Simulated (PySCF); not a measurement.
Match each property card to its molecule.

Structures:
1. `C1CN[SiH2]C1`
2. `C=CCS(=O)(=O)C(F)(F)F`
3. `F/C=C1/C[C@@H]1B(F)F`
4. `Cn1ccnn1`
5. `S=[PH](C)C`

Card P (geometry PBE0-D3(BJ)/def2-SVP):
* Rotational constants A, B, C: 5.932, 4.270, 2.753 GHz
* Static isotropic polarisability (PBE0/def2-SVPD): 69.0 au
* Dipole moment (PBE0/def2-SVPD): 0.95 D
* Lowest singlet excitation (TDDFT PBE0/def2-SVPD): 5.75 eV (216 nm, f = 0.004)
* Strongest line among the 10 lowest singlet transitions (TDDFT PBE0/def2-SVPD): S10 at 7.90 eV (157 nm, f = 0.091)

Card Q (geometry PBE0-D3(BJ)/def2-SVP):
- Rotational constants A, B, C: 2.179, 0.776, 0.756 GHz
- Static isotropic polarisability (PBE0/def2-SVPD): 79.6 au
- Strongest line among the 6 lowest singlet transitions (TDDFT PBE0/def2-SVPD): S1 at 6.59 eV (188 nm, f = 0.263)
- Lowest singlet excitation (TDDFT PBE0/def2-SVPD): 6.59 eV (188 nm, f = 0.263)
- Dipole moment (PBE0/def2-SVPD): 3.90 D
- Point group: C1
- HOMO energy (PBE0/def2-SVPD): -8.35 eV

Card R (geometry PBE0-D3(BJ)/def2-TZVP):
* Rotational constants A, B, C: 9.594, 3.813, 2.777 GHz
* 13C chemical shifts (computed TMS as zero) by class (GIAO B97-2/pcSseg-2): 140.9 (1 C), 127.2 (1 C), 37.8 (1 C) ppm
* Isotropic shieldings of nuclei other than C and H, by class (GIAO B97-2/pcSseg-2): -144 (1 N), -129 (1 N), 4 (1 N) ppm
* HOMO energy (B97-2/pcSseg-2): -7.34 eV

Card S (geometry PBE0-D3(BJ)/def2-SVP):
- Rotational constants A, B, C: 2.990, 1.302, 1.124 GHz
- Static isotropic polarisability (wB97X-D/def2-SVPD): 60.3 au
- Strongest line among the 10 lowest singlet transitions (TDDFT wB97X-D/def2-SVPD): S2 at 7.26 eV (171 nm, f = 0.323)
- Vertical ionisation energy (ΔSCF wB97X-D/def2-SVPD): 9.82 eV
- HOMO energy (wB97X-D/def2-SVPD): -9.47 eV
- Dipole moment (wB97X-D/def2-SVPD): 2.77 D

Card T (geometry PBE0-D3(BJ)/def2-TZVP):
* Rotational constants A, B, C: 6.263, 3.464, 2.491 GHz
* HOMO energy (B97-2/pcSseg-2): -6.28 eV
* 13C chemical shifts (computed TMS as zero) by class (GIAO B97-2/pcSseg-2): 22.4 (2 C) ppm
* Isotropic shieldings of nuclei other than C and H, by class (GIAO B97-2/pcSseg-2): 320 (1 P), 744 (1 S) ppm
* Dipole moment (B97-2/pcSseg-2): 4.69 D

All species are isolated and taken at one optimised geometry, non-relativistic unless stated; the electronic structure was computed with PySCF and density fitting. NMR classes are plain means over equivalent atoms (diastereotopic ones count apart unless rotation or inversion swaps them), as if these changed places fast.

Problem. Which card belongs to which structure?

Solution. P = 1, Q = 2, R = 4, S = 3, T = 5. What ties each card to its structure:
- 1 (card P), C3H9NSi, monoisotopic mass 87.1 u, 5 heavy atoms: an asymmetric top with C = 2.753 GHz; polarisability 69.0 au for 48 electrons; dipole 0.95 D.
- 2 (card Q), C4H5F3O2S, monoisotopic mass 174.0 u, 10 heavy atoms: an asymmetric top with C = 0.756 GHz, the lowest such constant on the cards; polarisability 79.6 au for 88 electrons; dipole 3.90 D.
- 3 (card S), C4H4BF3, monoisotopic mass 120.0 u, 8 heavy atoms: an asymmetric top with C = 1.124 GHz; polarisability 60.3 au for 60 electrons; dipole 2.77 D.
- 4 (card R), C3H5N3, monoisotopic mass 83.0 u, 6 heavy atoms: 3 C in 3 classes; the least shielded carbon (140.9 ppm) is an aromatic CH next to a ring nitrogen; an asymmetric top with C = 2.777 GHz, the highest such constant on the cards.
- 5 (card T), C2H7PS, monoisotopic mass 94.0 u, 4 heavy atoms: 2 C in 1 class; an asymmetric top with C = 2.491 GHz; dipole 4.69 D.

Wall times: B97-2/pcSseg-2 NMR shielding (2 runs, 11 atoms), 26 to 27 s each; TDDFT PBE0/def2-SVPD (2 runs, 14 to 15 atoms), 35 to 87 s each; TDDFT wB97X-D/def2-SVPD (12 atoms), 98 s; PBE0-D3(BJ)/def2-TZVP geometry optimisation (2 runs, 11 atoms), 70 s to 2.6 min each; PBE0-D3(BJ)/def2-SVP geometry optimisation (3 runs, 12 to 15 atoms), 38 s to 2.7 min each. They ran on one thread of Arm Neoverse V1 or Intel Xeon 6975P-C (where recorded). This isn't a like-for-like benchmark. Some hosts were shared with other jobs, which can slow a run.
